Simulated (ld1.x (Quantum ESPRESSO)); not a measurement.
# Scattering properties, TM potential for Se (Z = 34)

Se (Z = 34), norm-conserving Troullier–Martins (Kleinman–Bylander form), made with ld1.x (Quantum ESPRESSO) 7.5 (LDA (PZ), scalar-relativistic). Core [Ar], reference 3d10 4s2 4p4. Waves: 4p (bound): rc 2.00 bohr; 3d (bound): rc 0.90 bohr; 4s (bound): rc 1.45 bohr. Local part: the s channel. Core correction: none.

The phase is arctan(r·u′/u) with u = r·R(r), unwrapped; energies in Ry, scanned from -6 to 5 Ry. A pole is an energy at which the radial function vanishes at the test radius. The pseudo phase is shifted by a multiple of π to meet the all-electron one at the reference energy, and phase errors are pseudo minus all-electron; the curves can meet again beyond the range given. Levels narrower than the energy grid can be missing from the lists of poles.

```tsv
channel	radius (bohr)	reference energy (Ry)	poles, all-electron	poles, pseudo	unbroken range about the reference energy with phases within 0.05 rad	phase error 1 Ry above the reference energy (rad)
s	2.21	-1.29	0.05	0.04	below 3.1	-0.001
p	2.21	-0.49	1.49	1.51	below 4.7	+0.001
d	2.21	-3.92	-3.90, 4.00	-3.90	below -0.1	+0.002
```

Note: ghost state, extra bound levels that the all-electron valence spectrum of the same l lacks: p at -5789.5 eV. A true bound ghost makes a file unfit for plane-wave use.

Phases in the s channel:

| E (Ry) | all-electron | pseudo |
| --- | --- | --- |
| -6.00 | 1.353 | 1.353 |
| -5.74 | 1.346 | 1.346 |
| -5.48 | 1.338 | 1.338 |
| -5.22 | 1.329 | 1.328 |
| -4.96 | 1.318 | 1.318 |
| -4.70 | 1.307 | 1.306 |
| -4.44 | 1.293 | 1.292 |
| -4.18 | 1.277 | 1.276 |
| -3.92 | 1.257 | 1.257 |
| -3.66 | 1.234 | 1.233 |
| -3.40 | 1.203 | 1.203 |
| -3.14 | 1.164 | 1.163 |
| -2.88 | 1.110 | 1.109 |
| -2.62 | 1.031 | 1.030 |
| -2.36 | 0.905 | 0.903 |
| -2.10 | 0.681 | 0.679 |
| -1.84 | 0.248 | 0.245 |
| -1.58 | -0.417 | -0.418 |
| -1.32 | -0.935 | -0.935 |
| -1.06 | -1.208 | -1.208 |
| -0.80 | -1.357 | -1.358 |
| -0.54 | -1.450 | -1.450 |
| -0.28 | -1.513 | -1.514 |
| -0.02 | -1.560 | -1.562 |
| 0.24 | -1.598 | -1.600 |
| 0.50 | -1.630 | -1.633 |
| 0.76 | -1.658 | -1.661 |
| 1.02 | -1.683 | -1.688 |
| 1.28 | -1.708 | -1.714 |
| 1.54 | -1.733 | -1.741 |
| 1.80 | -1.759 | -1.769 |
| 2.06 | -1.786 | -1.800 |
| 2.32 | -1.817 | -1.835 |
| 2.58 | -1.852 | -1.877 |
| 2.84 | -1.894 | -1.928 |
| 3.10 | -1.945 | -1.995 |
| 3.36 | -2.010 | -2.086 |
| 3.62 | -2.097 | -2.217 |
| 3.88 | -2.219 | -2.418 |
| 4.14 | -2.398 | -2.733 |
| 4.40 | -2.666 | -3.173 |
| 4.66 | -3.040 | -3.619 |
| 4.92 | -3.454 | -3.942 |

Timing: the run behind this needed 3.4 s on one thread (processor not recorded).
